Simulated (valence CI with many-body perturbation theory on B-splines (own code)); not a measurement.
Results of a calculation; reference values are marked as such.
**Basis-set convergence for Th⁵⁸⁺**

Level of theory: valence CI with perturbative core correlation (CI+MBPT): four valence electrons over a frozen Dirac-Fock core [Ar] 3d10, radial functions for each j: 9 s, 9 p, 8 d, 6 f, 3 g, 1 h, with the one-electron correlation potential Σ1, the two-electron term Σ2, the three-electron term Σ3, Breit, model QED; selected CI, second order for the rest, scaled by the run's own slope (own B-spline code, finite nucleus).

The last digits are not significant, and no measured levels were compared; by estimate large intervals hold to a few tenths of a per cent, small ones and those within an open d or f shell to about a per cent.

The reference run has the lowest level (4s^2 4p1/2^2) J=0 and an ionisation energy of 3944.67 eV. Its largest variational space holds 19998 state functions.

Levels are named by their leading jj configuration (3d3/2^4 stands for four electrons in 3d with j = 3/2), which in mixed levels can hold well under half, so a name can repeat and another be missing.

Changed runs:
A. basis 6 s, 6 p, 5 d, 3 f, 1 g
B. basis 5 s, 5 p, 4 d, 2 f

Excitation energies of the reference run in cm⁻¹, and shifts in cm⁻¹:

```csv
Level,Reference,A,B
(4s^2 4p1/2 4p3/2) J=1,2181060,-158,-539
(4s^2 4p1/2 4p3/2) J=2,2226230,-38,-60
(4s 4p1/2^2 4p3/2) J=2,3315370,-153,-473
(4s 4p1/2^2 4p3/2) J=1,3470010,-20,+89
(4s^2 4p1/2 4d3/2) J=2,3879500,-36,+203
(4s^2 4p1/2 4d3/2) J=1,4083640,+269,+1560
(4s^2 4p1/2 4d5/2) J=2,4442240,-0.4,+431
(4s^2 4p3/2^2) J=2,4442430,-167,-472
(4s^2 4p1/2 4d5/2) J=3,4452660,+126,+985
(4s^2 4p3/2^2) J=0,4540410,-35,+27
(4s 4p1/2^2 4d3/2) J=1,5026880,-74,+184
(4s 4p1/2^2 4d3/2) J=2,5069000,+37,+637
Ionisation energy (eV),3944.67,-0.049,-0.17
```

Timing: 3 timed runs behind this took 25 to 52 s of wall time each, on one thread of Arm Neoverse V1. The hosts were shared with other jobs.
